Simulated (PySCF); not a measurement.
Cartesian coordinates in Å; atom numbers follow the order of the lines, from 1:
```xyz
21

C     3.4920   -0.7994   -0.0329
C     3.4125    0.5540   -0.2329
O     2.1465    0.9647   -0.2279
C     1.3353   -0.1241   -0.0205
B    -0.1841    0.0617    0.0221
C    -0.9754    1.3990   -0.2412
C    -2.4192    1.0646    0.1613
C    -2.5787   -0.4335   -0.1171
C    -1.2482   -1.0669    0.3188
C     2.1486   -1.2332    0.1041
H     4.3993   -1.3975    0.0065
H     4.1718    1.3185   -0.3866
H    -0.5595    2.3122    0.2119
H    -0.9104    1.5608   -1.3376
H    -3.1786    1.6753   -0.3532
H    -2.5495    1.2494    1.2426
H    -3.4615   -0.8677    0.3797
H    -2.7203   -0.5902   -1.2013
H    -1.0524   -2.0679   -0.0969
H    -1.2407   -1.1915    1.4218
H     1.7989   -2.2497    0.2759
```

Geometry: PBE0-D3(BJ)/def2-SVP; GIAO absolute shieldings from PySCF, gas phase, non-relativistic, averaged over equivalent atoms.

At CAM-B3LYP/pcSseg-1 (225 basis functions, 57 s wall time on 1 thread of an Arm Neoverse V2, shared host):
| atoms | σ (ppm) |
| --- | --- |
| C4 | 12.5 |
| C2 | 24.4 |
| C10 | 43.8 |
| C1 | 63.3 |
| C7/C8 | 152.4 |
| C6/C9 | 155.6 |
| O3 | 6.9 |
| B5 | 23.3 |
| H12 | 23.65 |
| H21 | 23.89 |
| H11 | 24.69 |
| H15/H16/H17/H18 | 29.67 |
| H13/H14/H19/H20 | 29.94 |

Question: Predict the values at PBE0/pcSseg-1 on the same geometry.

Answer: 
```tsv
atoms	σ at PBE0/pcSseg-1	change
C4	18.3	+5.8
C2	30.4	+6.0
C10	49.2	+5.4
C1	67.6	+4.3
C7/C8	154.1	+1.7
C6/C9	156.9	+1.3
O3	6.4	-0.5
B5	28.6	+5.3
H12	23.55	-0.10
H21	23.80	-0.09
H11	24.58	-0.11
H15/H16/H17/H18	29.58	-0.09
H13/H14/H19/H20	29.82	-0.12
```

The largest change is at C2 (aromatic CH next to the ring oxygen). Cost: 225 basis functions, 42 s wall time on 1 thread of an Arm Neoverse V2, shared host. The order of the carbon signals is the same at both levels.

A carbon bonded to boron is broadened by the quadrupolar boron nucleus and is often missing from a measured spectrum.
